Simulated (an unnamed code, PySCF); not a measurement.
Process, species as SMILES: [Li][OH] (LiOH) → [Li][OH] (LiOH) as triplet, charge 0 (to the triplet)

Wanted: adiabatic triplet-singlet gap, E(triplet) - E(singlet) (0 K, with zero-point energies), in eV. Conventions: spin-orbit terms left out; open shells spin-unrestricted; no dispersion term unless named; non-relativistic. Ab initio and DFT rows: single points at B3LYP-D3(BJ) geometries (unnamed code), with unscaled harmonic terms from B3LYP/6-31G* at its own minima. Levels can end on unlike triplets.

| species | coefficient | E at HF/3-21G (unnamed code), Eh | E at M06-2X/def2-TZVPD (PySCF), Eh | zero-point energy, kcal/mol |
|---|---|---|---|---|
| [Li][OH] (LiOH) | -1 | -82.45269 | -83.38208 | 7.74 |
| [Li][OH] (LiOH) as triplet, charge 0 | +1 | -82.37660 | -83.22568 | 5.93 |

 1 Eh = 27.2114 eV and 1 eV = 23.0605 kcal/mol.

### Question
Work the quantity out at each level.

### Answer

- HF/3-21G: the sum of coefficient times E is 0.07609 Eh, or 2.071 eV; the thermal terms add -0.078. Result: 1.99 eV.
- M06-2X/def2-TZVPD: the sum of coefficient times E is 0.15640 Eh, or 4.256 eV; the thermal terms add -0.078. Result: 4.18 eV.
